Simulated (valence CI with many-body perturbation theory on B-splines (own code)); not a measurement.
The numbers below are computed, except where a source is named.
# Rf⁶⁵⁺: what the settings do

Level of theory: configuration interaction combined with many-body perturbation theory (CI+MBPT): three valence electrons over a frozen Dirac-Fock core [Kr], a basis of 6 s, 6 p, 5 d, 5 f, 1 g functions for each j, with the one-electron correlation potential Σ1, the two-electron term Σ2, the three-electron term Σ3, Breit, model QED; selected CI, second order for the rest, scaled by the run's own slope (own B-spline code, finite nucleus).

The last digits are not significant, and no measured levels were compared; by estimate large intervals hold to a few tenths of a per cent, small ones and those within an open d or f shell to about a per cent. The list stops below the first excitations out of the core. Only levels of the ground parity were solved; by the run's estimate the other parity begins above the list, which can be wrong where configurations are misplaced.

The reference run has the lowest level (4d3/2^3) J=3/2 and an ionisation energy of 4579.22 eV. Its largest variational space holds 2278 state functions.

Levels are named by their leading jj configuration (3d3/2^4 stands for four electrons in 3d with j = 3/2), which in mixed levels can hold well under half, so a name can repeat and another be missing. Letters in brackets count levels of one name in rising energy.

Changed runs:
A. orbitals per symmetry with explicit Σ2 and valence Breit (the others get mean screening factors) 5 → 4
B. orbitals per symmetry with explicit Σ2 and valence Breit (the others get mean screening factors) 5 → 3
C. correlating orbitals by l 3 3 3 3 1 → 1 5 5 0 3
D. Davidson iteration limit 60 → 1 (bad on purpose)

Excitation energies of the reference run in cm⁻¹, and shifts in cm⁻¹:

```tsv
Level	Reference	A	B	C	D
(4d3/2^2 4d5/2) J=5/2 [a]	845038	-5.8	-10	-167	+1.0
(4d3/2^2 4d5/2) J=3/2	872096	-1.5	-13	-96	+6.1
(4d3/2^2 4d5/2) J=9/2	897675	-4.6	+14	-262	+3.2
(4d3/2^2 4d5/2) J=7/2	901118	-3.5	+5.9	-169	+7.1
(4d3/2^2 4d5/2) J=1/2	901295	-1.1	-14	-18	-8.1
(4d3/2^2 4d5/2) J=5/2 [b]	1026080	+31	+62	+293	+14
(4d3/2 4d5/2^2) J=7/2	1733960	-0.3	+14	-201	-0.7
(4d3/2 4d5/2^2) J=9/2	1762490	-1.5	+20	-239	+4.3
(4d3/2 4d5/2^2) J=3/2	1783640	+12	+36	+26	+1.9
Ionisation energy (eV)	4579.22	+0.0029	+0.013	-0.06	-0.001
```

Run D: The Davidson iterations stopped at their limit.

Run times: 5 timed runs behind this (1 unconverged or failed) lasted 23 to 28 s of wall time each (median 25 s), on one thread of Intel Xeon Platinum 8488C (Sapphire Rapids). The hosts were shared, so the times are rough.
